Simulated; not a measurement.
`C=C(Cl)Br` + H₂S → `C=C(S)Cl` + HBr at 298.15 K and 1 bar (substitution at a C–Br bond).

Gas-phase electronic energies from the program, PBE0-D4/def2-TZVP geometries. CCSD(T)/CBS adds triple-zeta CCSD(T) − MP2 to the extrapolated MP2 energy (def2 sets, frozen cores). This one scheme is used for every species. For Br outer-core shells are correlated without core-valence functions, which leaves a few kJ/mol of doubt a bond. Scalar relativity is left out up to krypton. One conformer a species, not always the lowest.

```
    species  CCSD(T)/CBS energy (Eh)  H − E (kJ/mol)  S (J/(mol·K))
`C=C(Cl)Br`              -3110.37015           101.5          304.8
        H₂S               -398.97279            49.9          205.7
 `C=C(S)Cl`               -935.43076           126.9          302.6
        HBr              -2573.91920            24.6          198.6
```

H − E and S are ideal-gas, rigid-rotor, harmonic terms from PBE0-D4/def2-TZVP, for one conformer and one mirror image of each species. 1 Eh = 2625.50 kJ/mol, R = 8.31446 J/(mol·K).

Question: By hand: ΔE, ΔH, ΔS and ΔG.

Answer: ΔE = (-935.43076) + (-2573.91920) − (-3110.37015) − (-398.97279) = -0.00702 Eh = -18.4 kJ/mol. Δ(H − E) = 126.9 + 24.6 − 101.5 − 49.9 = 0.1, so ΔH = -18.3 kJ/mol. ΔS = 302.6 + 198.6 − 304.8 − 205.7 = -9.3 J/(mol·K). ΔG = -18.3 − 298.15 × (-9.3)/1000 = -15.5 kJ/mol.

Question: By hand: the equilibrium constant, and the temperature at which ΔG would vanish if ΔH and ΔS stayed fixed.

Answer: log₁₀ K = −ΔG/(RT ln 10) = 2.7. ΔG = 0 at ΔH/ΔS = 1968 K, though so small a ΔS makes that figure unsure.

The number of gas molecules stays the same, so ΔS is small and ΔH decides. A doubt of 5 kJ/mol in ΔE shifts log₁₀ K by 0.9 here. Other conformers and mirror images would add mixing entropy, several J/(mol·K) or more a flexible species. These are equilibria of isolated gas molecules and say nothing of rates. Largest T1 diagnostic: 0.011 (customary marks: 0.02 for closed shells, 0.045 for open ones).

Wall-clock times of runs on species here (2 to 7 atoms): PBE0-D4/def2-TZVP relaxation (4 runs), 0.6 to 18 s each; PBE0-D4/def2-TZVP vibrational analysis (4 runs), 2.9 to 75 s each. They ran on 2 threads of AMD EPYC 7R13 or Arm Neoverse V2 (where recorded). Some hosts were shared, and the program was a development build.
